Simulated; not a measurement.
No LXXII, 31 electrons, occupied as [Ar] 3d10 4s2 4p1 (the NIST ground configuration). Calculated with a radial shooting solver on a logarithmic mesh with Libxc functionals: scalar-relativistic Kohn-Sham, BLYP, spin-polarised, spherical densities, finite nucleus; open shells are filled with parallel spins first (spin-orbit coupling, left out, can overturn this in heavy ions); Fermi nuclear charge, rms radius 5.9 fm (estimated from 0.836 A^(1/3) + 0.57 fm).

Radial electron density D(r) = 4 pi r^2 rho(r):

```
   r/bohr * D(r) (the largest magnitude, 201, reaches the edge; | marks zero)
 0.001267 |             *
 0.001598 |                 *
 0.002031 |                     *
 0.002562 |                          *
  0.00323 |                               *
 0.004107 |                                    *
 0.005179 |                                       *
 0.006584 |                                         *
 0.008303 |                                        *
  0.01056 |                                     *
  0.01331 |                                   *
  0.01679 |                                   *
  0.02134 |                                        *
  0.02691 |                                                *
  0.03421 |                                                      *
  0.04315 |                                                    *
  0.05485 |                                           *
  0.06917 |                                       *
  0.08724 |                                            *
   0.1109 |                                               *
   0.1399 |                                   *
   0.1778 |                  *
   0.2242 |        *
    0.285 |    *
   0.3595 | *
   0.4533 *
   0.5763 *
   0.7268 *
```

D(r) has 3 maxima, at r = 0.00680, 0.0359, 0.104 bohr, and minima at 0.0148, 0.0675 bohr, inside which lie 1.83, 10.81 electrons.

Run time: the run behind this took 0.24 s of wall time on one thread (processor not recorded).
